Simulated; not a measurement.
Basis sets compared for Nb(CH2)Cl3 (CH2Cl3Nb). Total charge 0; singlet. Geometry PBE-D4/def2-SVP. The program on 4 threads of Intel Xeon Platinum 8488C on a shared host; times are rough, and most runs start from earlier orbitals.

```xyz
7

Nb    0.330    0.448    0.452
C    -0.546   -0.609   -0.864
H     0.009   -1.244   -1.584
H    -1.651   -0.690   -0.921
Cl   -1.120    2.121    1.024
Cl    2.407    0.936   -0.372
Cl    0.572   -0.964    2.266
```

In the def2 sets Nb takes a core potential; there is no spin–orbit coupling. The restricted singlet is unstable towards broken spin symmetry in Hartree–Fock (as tested in another run); at PBE-D4/def2-SVP, PBE-D4/def2-TZVPD, r2SCAN-D4/def2-TZVP, r2SCAN-D4/def2-TZVPD and others this wasn't settled.

Binding counts from free atoms (Nb sextet, C triplet, H doublet, Cl doublet) in the same basis, without a counterpoise term.

```json
{"level": "PBE-D4/def2-SVP", "functions": "109", "energy (Eh)": "-1476.0040", "HOMO (eV)": "-5.97", "LUMO (eV)": "-4.04", "binding per atom (eV)": "4.05", "wall time": "0.75 s"}
{"level": "PBE-D4/def2-TZVP", "functions": "194", "energy (Eh)": "-1476.5384", "HOMO (eV)": "-6.05", "LUMO (eV)": "-4.14", "binding per atom (eV)": "4.00", "wall time": "1.4 s"}
{"level": "r2SCAN-D4/def2-TZVP (with forces)", "functions": "194", "energy (Eh)": "-1477.0420", "HOMO (eV)": "-6.30", "LUMO (eV)": "-4.07", "binding per atom (eV)": "3.88", "wall time": "3 s"}
{"level": "PBE0-D4/def2-SVP", "functions": "109", "energy (Eh)": "-1476.0740", "HOMO (eV)": "-7.22", "LUMO (eV)": "-3.29", "binding per atom (eV)": "3.86", "wall time": "1.2 s"}
{"level": "PBE0-D4/def2-TZVP", "functions": "194", "energy (Eh)": "-1476.6035", "HOMO (eV)": "-7.23", "LUMO (eV)": "-3.34", "binding per atom (eV)": "3.83", "wall time": "2.2 s"}
```

(1) Estimate the rows for PBE-D4/def2-TZVPD, r2SCAN-D4/def2-TZVPD, PBE0-D4/def2-TZVPD.

Answers

(1) 
| level | functions | energy (Eh) | HOMO (eV) | LUMO (eV) | binding per atom (eV) | wall time |
| --- | --- | --- | --- | --- | --- | --- |
| PBE-D4/def2-TZVPD | 233 | -1476.5402 | -6.08 | -4.18 | 3.99 | 2 s |
| r2SCAN-D4/def2-TZVPD | 233 | -1477.0434 | -6.30 | -4.08 | 3.88 | 3.2 s |
| PBE0-D4/def2-TZVPD | 233 | -1476.6050 | -7.24 | -3.36 | 3.83 | 2.9 s |
